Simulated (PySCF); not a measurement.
This PySCF input asks for the NMR shieldings of `C([SiH3])[CH2][Ge@H]([Cl])[CH2][GeH3]`, C3H13ClGe2Si; the geometry comes from GFN2-xTB.

```python
import basis_set_exchange as bse
import numpy as np
from pyscf import gto, dft
from pyscf.prop import nmr

atoms = """
Si   -3.409651    0.812501    0.340459
C    -1.928028   -0.247350    0.885819
C    -0.688785    0.004088    0.034491
Ge    0.840421   -1.161048    0.574148
Cl    1.351421   -0.690580    2.568618
C     2.479879   -0.973743   -0.546136
Ge    2.858146    0.893853   -1.006552
H    -3.754713    0.460105   -1.039402
H    -4.544962    0.549139    1.223943
H    -3.036176    2.226906    0.399620
H    -1.688947   -0.046419    1.932690
H    -2.189361   -1.307781    0.830663
H    -0.912211   -0.172445   -1.018706
H    -0.371789    1.045826    0.123576
H     0.412737   -2.638272    0.614892
H     2.349033   -1.554222   -1.458334
H     3.325041   -1.399937   -0.007244
H     2.903571    1.770852    0.199451
H     4.180138    0.998918   -1.706684
H     1.819087    1.440286   -1.933550
"""
names = dict.fromkeys(["Si", "C", "Ge", "Cl", "H"], "pcSseg-1")
basis = {el: gto.basis.parse(bse.get_basis(n, elements=[el], fmt="nwchem")) for el, n in names.items()}
mol = gto.M(atom=atoms, basis=basis, charge=0, verbose=0)
mf = dft.RKS(mol, xc="PBE0")
mf.grids.level = 2
mf.grids.alignment = dft.numint.BLKSIZE   # the property module wants whole blocks of grid points
mf.conv_tol = 1e-9
mf.kernel()

calc = nmr.RKS(mf)   # GIAO
C = mf.mo_coeff
Co = C[:, mf.mo_occ > 0]
resp = mf.gen_response(singlet=True, hermi=2)
def vind(x):   # induced exchange potential for any number of trial vectors
    d = np.einsum("pi,xij,qj->xpq", C, 2 * x.reshape(-1, C.shape[1], Co.shape[1]), Co, optimize=True)
    return np.einsum("xpq,pi,qj->xij", resp(d - d.transpose(0, 2, 1)), C, Co, optimize=True).ravel()
mo1, _ = nmr.rhf.solve_mo1(calc, with_cphf=vind)
sigma = calc.kernel(mo1)
for i, s in enumerate(sigma):   # ppm
    w = np.linalg.eigvalsh((s + s.T) / 2)
    print("%2d %-2s iso %8.1f  s11 %8.1f  s22 %8.1f  s33 %8.1f" % (i, mol.atom_pure_symbol(i), w.mean(), *w))
```

Question: Give the expected output.

Answer: 
```
 0 Si iso    416.5  s11    386.5  s22    394.5  s33    468.6
 1 C  iso    181.9  s11    172.3  s22    180.1  s33    193.4
 2 C  iso    165.9  s11    154.1  s22    164.2  s33    179.5
 3 Ge iso   1270.9  s11   1167.8  s22   1307.3  s33   1337.6
 4 Cl iso   1018.2  s11    987.9  s22   1027.5  s33   1039.1
 5 C  iso    187.0  s11    170.7  s22    189.1  s33    201.1
 6 Ge iso   1573.5  s11   1513.9  s22   1525.4  s33   1681.0
 7 H  iso     27.9  s11     24.4  s22     26.4  s33     33.0
 8 H  iso     27.6  s11     23.8  s22     25.1  s33     34.0
 9 H  iso     27.9  s11     24.3  s22     26.7  s33     32.7
10 H  iso     30.5  s11     23.4  s22     32.6  s33     35.5
11 H  iso     30.9  s11     24.7  s22     31.0  s33     37.1
12 H  iso     30.8  s11     24.2  s22     31.8  s33     36.2
13 H  iso     30.5  s11     24.0  s22     32.6  s33     34.7
14 H  iso     26.0  s11     19.8  s22     20.6  s33     37.5
15 H  iso     31.4  s11     25.3  s22     28.7  s33     40.2
16 H  iso     31.2  s11     25.1  s22     29.0  s33     39.4
17 H  iso     28.1  s11     20.6  s22     25.1  s33     38.5
18 H  iso     28.0  s11     20.7  s22     22.0  s33     41.2
19 H  iso     28.3  s11     20.7  s22     24.9  s33     39.2
```

These numbers come from an equivalent density-fitted implementation of the same equations, which agrees with the script to about 0.01 ppm for H and up to a few tenths of a ppm for heavy atoms, so last digits may differ.

Relativistic effects, spin–orbit coupling among them, are left out; they matter for Ge and for the light atoms bonded to it.

Size and cost of the density-fitted run: 246 basis functions, 2.5 min wall time on 1 thread of an Arm Neoverse N1, shared host; peak memory 1.2 GiB.
